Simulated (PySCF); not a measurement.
## SMILES N(C)(C)[SiH2][SeH], C2H9NSeSi: shieldings with and without spin–orbit coupling

Atom-mapped SMILES (the numbers label the heavy atoms): `[CH3:1][N:2]([CH3:3])[SiH2:4][SeH:5]`. Hydrogens are named by the atom that carries them.

Level of theory for the GIAO shieldings: PBE/pcSseg-1 (x2c-TZVPall-2c with s functions decontracted on Se), no solvent, finite nuclei, structure from GFN2-xTB (PySCF integrals, density fitting). The geometry comes from tight binding; its bonds to heavy atoms can be off by up to a tenth of an ångström.

Equivalent atoms are averaged.

Isotropic shieldings, spin-free X2C:
| atoms | σ (ppm) |
| --- | --- |
| Se5 | 2237 |
| N2 | 245.1 |
| C1/C3 | 140.3 |
| H(C1)/H(C3) | 28.91 |
| H(Si4) | 25.57 |
| H(Se5) | 32.07 |

Question: Give the shieldings of the two-component calculation and the changes.

Answer: 
```json
{"atoms": "Se5", "place against the nearest atom past Zn": "itself", "spin change": "+258", "σ, full (ppm)": "2495"}
{"atoms": "N2", "place against the nearest atom past Zn": "2 bonds away", "spin change": "+1.9", "σ, full (ppm)": "246.9"}
{"atoms": "C1/C3", "place against the nearest atom past Zn": "3 bonds away", "spin change": "+0.4", "σ, full (ppm)": "140.7"}
{"atoms": "H(C1)/H(C3)", "place against the nearest atom past Zn": "4 bonds away", "spin change": "0.00", "σ, full (ppm)": "28.91"}
{"atoms": "H(Si4)", "place against the nearest atom past Zn": "2 bonds away", "spin change": "+0.05", "σ, full (ppm)": "25.62"}
{"atoms": "H(Se5)", "place against the nearest atom past Zn": "bonded", "spin change": "+2.33", "σ, full (ppm)": "34.41"}
```

Spin change: spin–orbit X2C less spin-free X2C; at a heavy nucleus it also holds the spin-dependent field terms, which shield all compounds of the element alike (a few ppm at F already). Among H and C the largest spin change is at H(Se5) (bonded): shielded by 2.33 ppm, so its chemical shift falls against a spin-free estimate.

Question: How much does spin–orbit coupling lower the total energy, and what happens to the HOMO–LUMO gap?

Answer: With screened-nuclear spin–orbit coupling the energy falls by 1.7 eV, nearly all of it in the cores of the heavy atoms; the gap stays at 4.58 eV.

Of two timed runs behind this (inputs of 14 atoms), the shorter took 20 s of wall time and the longer 45 s, on one thread of Arm Neoverse V1. The hosts were shared with other jobs, which can slow a run.
